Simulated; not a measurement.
Vertical ionisation energy (eV) of eight silicon and germanium compounds: PBE beside CAM-B3LYP, computed with an electronic-structure code for isolated molecules in the bases named; differences from unrounded values. The eight are the first of their class met in an unordered collection, after screening for sound electronic states; none was chosen by its value. Functionals give these values as differences of separate SCF runs (ΔSCF), EOM-CCSD as a root; each molecule has one DFT geometry for both levels.

```json
[
 {"molecule": "Ge(F)3(SH) (F3GeHS), SMILES [F][Ge]([F])([SH])[F]", "basis": "def2-SVPD", "CAM-B3LYP": "11.51", "PBE": "11.26", "difference": "-0.26"},
 {"molecule": "C2H4ClFSi, SMILES C=C[Si@H](F)Cl", "basis": "def2-SVPD", "CAM-B3LYP": "10.85", "PBE": "10.46", "difference": "-0.39"},
 {"molecule": "F₂H₄SSi₂, SMILES F[SiH](F)S[SiH3]", "basis": "def2-SVPD", "CAM-B3LYP": "10.28", "PBE": "10.00", "difference": "-0.28"},
 {"molecule": "Cl₂GeH₄Si, SMILES [SiH]([GeH3])(Cl)Cl", "basis": "def2-SVPD", "CAM-B3LYP": "10.39", "PBE": "9.82", "difference": "-0.57"},
 {"molecule": "C3H11NSi2, SMILES C=CN([SiH3])C[SiH3]", "basis": "def2-SVPD", "CAM-B3LYP": "7.71", "PBE": "7.54", "difference": "-0.17"},
 {"molecule": "CH10O2Si3, SMILES OC[Si@H](O)[SiH2][SiH3]", "basis": "def2-SVPD", "CAM-B3LYP": "9.45", "PBE": "8.91", "difference": "-0.54"},
 {"molecule": "H₇P₃Si, SMILES P[SiH](P)P", "basis": "def2-SVPD", "CAM-B3LYP": "9.26", "PBE": "8.71", "difference": "-0.55"},
 {"molecule": "C4H7NSi, SMILES C1=NCC=C[SiH2]1", "basis": "def2-SVPD", "CAM-B3LYP": "8.85", "PBE": "8.45", "difference": "-0.40"}
]
```

PBE lies below CAM-B3LYP in 8 and above it in 0 of the eight; the mean signed difference is -0.40 and the largest -0.57 eV.
